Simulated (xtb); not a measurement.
C16H36O4W, SMILES CC(C)(C)[O][W]([O]C(C)(C)C)([O]C(C)(C)C)[O]C(C)(C)C, multiplicity 1. All values are semi-empirical tight-binding results from xtb (GFN2-xTB unless named), good for trends rather than for accurate numbers. Coordinates come from a GFN2-xTB optimisation. The spin state was assumed, not searched. Other conformers were not sampled.

For metal compounds this method's bond lengths and energies can be far off.

Q: Estimate the properties. (The exact figures need the calculation; the answer reports its results.)

A: 
| Quantity | Value |
|---|---|
| orbital gap | 1.45 eV |
| zero-point energy | 308.3 kcal/mol |
| G − E(el) at 298.15 K (modified RRHO) | 271.2 kcal/mol |
